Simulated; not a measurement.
Basis sets compared for nido-B6H10 (Et for H, site d on B) (C₂H₁₄B₆). The state is a singlet with charge 0. Geometry r2SCAN-D4/def2-SVP. The program on 4 threads of Arm Neoverse V2 on a shared host; times are rough, and most runs start from earlier orbitals.

```xyz
22

B     0.407   -1.410   -1.069
B     1.472   -0.234   -0.371
B    -0.469   -1.031    1.536
B     0.936    0.073    1.318
B    -0.256   -0.120    0.030
B    -0.724   -1.877    0.044
C    -1.229    1.054   -0.463
C    -0.509    2.237   -1.111
H     0.409   -1.453   -2.270
H     2.237    0.493   -0.940
H    -1.230   -0.924    2.456
H     1.167    1.057    1.963
H    -1.832    1.406    0.393
H    -1.959    0.632   -1.176
H    -1.211    3.023   -1.435
H     0.209    2.702   -0.415
H     0.063    1.920   -1.999
H    -1.813   -2.368   -0.084
H     1.663   -1.546   -0.613
H     2.069   -0.404    0.872
H     0.776   -0.931    2.142
H    -0.174   -2.301    1.195
```

Another isomer (singlet) lies 0.05 eV lower at PBE0-D4/def2-TZVP; other spin states weren't run for this one.

Binding counts from free atoms (B doublet, C triplet, H doublet) in the same basis, without a counterpoise term.

```
           level  functions  energy (Eh)  HOMO (eV)  LUMO (eV)  binding per atom (eV)  wall time
 PBE-D4/def2-SVP        182    -233.2104      -6.20      -1.93                   4.00      2.2 s
PBE0-D4/def2-SVP        182    -233.2830      -7.27      -1.05                   3.98        3 s
```

Task: Estimate the rows for PBE-D4/def2-TZVP (with forces), PBE0-D4/def2-TZVP.

Result: 
| level | functions | energy (Eh) | HOMO (eV) | LUMO (eV) | binding per atom (eV) | wall time |
| --- | --- | --- | --- | --- | --- | --- |
| PBE-D4/def2-TZVP (with forces) | 332 | -233.4558 | -6.27 | -2.00 | 3.97 | 5.5 s |
| PBE0-D4/def2-TZVP | 332 | -233.5198 | -7.30 | -1.10 | 3.94 | 6.5 s |
